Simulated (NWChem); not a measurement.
Molecule: In$_{2}$F$_{6}$; SMILES of its parts [F][In]([F])[F].[F][In]([F])[F]

```xyz
8

In     0.0000     1.6701     0.0000
In     0.0000    -1.6701     0.0000
F      0.0000     0.0000     1.3327
F      1.7887     2.4501     0.0000
F     -1.7887     2.4501     0.0000
F      0.0000     0.0000    -1.3327
F      1.7887    -2.4501     0.0000
F     -1.7887    -2.4501     0.0000
```
Atoms are numbered in this order, from 1.

All runs: NWChem. Medium grid unless said otherwise, to which SCAN and Minnesota functionals are sensitive. Structure relaxed at the PBE-D3(BJ)/def2-SVP level. Not confirmed as a minimum by frequencies. def2 effective core potentials on In; no spin-orbit coupling. Total energies of different functionals are on different scales.

| level | energy (Ha) | highest occupied level (eV) | orbital gap (eV) |
|---|---|---|---|
| B3LYP/def2-SVP | -979.1664 | -10.67 | 6.56 |
| PBE/def2-SVP | -978.4894 | -8.91 | 4.26 |
| M05-2X/def2-SVP | -978.8565 | -13.20 | 10.41 |
| TPSSh/def2-SVP | -978.8768 | ? | ? |
| HCTH/407/def2-SVP | -979.9899 | -9.13 | 4.39 |
| r2SCAN/def2-SVP | -978.9461 | -9.48 | 4.98 |
| Hartree-Fock/def2-SVP | -974.7680 | -16.36 | 16.11 |
| N12/def2-SVP | -979.8401 | -9.02 | 4.29 |

**Question.** Fill in the missing entries.

**Answer.** 
- TPSSh/def2-SVP, highest occupied level (eV): -9.90
- TPSSh/def2-SVP, orbital gap (eV): 5.72
